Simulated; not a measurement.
Total energies of C14H20, a nanocrystal cut from cubic diamond from the program at PBE-D4/def2-TZVP, gas phase (1 Eh = 27.2114 eV = 2625.5 kJ/mol). The reference geometry is relaxed at PBE-D4/def2-SVP.

```
atom   x (Å)   y (Å)   z (Å)
  C1   1.996   1.084   0.462
  C2  -1.721  -1.168   1.050
  C3   0.754  -1.124   0.589
  C4  -0.495   1.029   0.936
  C5   0.383   1.893  -1.282
  C6  -0.862  -0.314  -1.157
  C7   1.630  -0.257  -1.627
  C8  -1.631   0.257   1.627
  C9   0.862   0.314   1.157
 C10   1.721   1.168  -1.050
 C11  -0.383  -1.893   1.282
 C12  -1.996  -1.084  -0.462
 C13   0.495  -1.029  -0.936
 C14  -0.754   1.124  -0.589
 H15   2.968   0.576   0.648
 H16   2.080   2.105   0.893
 H17  -2.542  -1.725   1.551
 H18   1.720  -1.651   0.759
 H19  -0.433   2.058   1.355
 H20   0.436   2.930  -0.884
 H21   0.176   1.976  -2.371
 H22  -1.064  -0.255  -2.250
 H23   2.595  -0.791  -1.483
 H24   1.447  -0.215  -2.723
 H25  -1.447   0.215   2.723
 H26  -2.595   0.791   1.483
 H27   1.064   0.255   2.250
 H28   2.542   1.725  -1.551
 H29  -0.176  -1.977   2.371
 H30  -0.436  -2.930   0.884
 H31  -2.080  -2.105  -0.893
 H32  -2.968  -0.576  -0.648
 H33   0.433  -2.058  -1.355
 H34  -1.719   1.651  -0.759
```

| state | geometry | energy (Eh) |
| --- | --- | --- |
| charge 0 singlet | reference | -545.06079 |
| charge 1 doublet | reference | -544.74879 |
| charge -1 doublet | reference | -545.00859 |
| free C atom (triplet) | – | -37.79597 |
| free H atom (doublet) | – | -0.49962 |

Single mean-field runs in def2-TZVP are fitted with def2-universal-jkfit.

Work out the vertical ionisation energy to the doublet.

E(charge 1 doublet) − E(charge 0 singlet) = -544.74879 − (-545.06079) = 0.31200 Eh = 8.49 eV. For comparison, −ε of the highest occupied level is 6.18 eV at this level, 2.31 eV less.

Work out the vertical electron affinity, to the doublet.

E(charge 0 singlet) − E(charge -1 doublet) = -545.06079 − (-545.00859) = -0.05220 Eh = -1.42 eV; negative, so the extra electron isn't bound. The basis lacks diffuse functions, which makes affinities too small.

Give the fundamental gap IE − EA, the Mulliken electronegativity (IE + EA)/2 and the hardness (IE − EA)/2.

From the values in Eh: IE − EA = 0.31200 − (-0.05220) = 0.36420 Eh = 9.91 eV; (IE + EA)/2 = 3.53 eV; (IE − EA)/2 = 4.96 eV. The HOMO–LUMO gap of the same run is 6.12 eV, 3.79 eV smaller than the fundamental gap.

What is the binding energy per atom against free atoms?

Atoms: 14 × (-37.79597) + 20 × (-0.49962) = -539.13598 Eh. Binding: -539.13598 − (-545.06079) = 5.92481 Eh = 161.22 eV, or 4.74 eV for each of 34 atoms (no zero-point energy, no counterpoise term).

At PBE-D4/def2-TZVP the highest occupied level of the charge -1 doublet lies above zero (up to 3.05 eV). By energy differences it is unbound by 1.42 eV (vertical, against the charge 0 singlet, at PBE-D4/def2-TZVP) and held by the finite basis.

Time and hardware: 3 timed runs behind this (PBE-D4/def2-TZVP single point; inputs of 34 atoms) took 7.5 to 15 s of wall time each, on one NVIDIA H100 GPU, with 2 threads of AMD EPYC 7R13. Launch command: `dft run in.yaml --threads 2 --pin off --events-out ev --progress --plain --max-ram 32768MiB --backend cuda --devices 0, --max-vram 18GiB`. The hosts and some GPUs were shared, so the times are rough. The program was a development build.
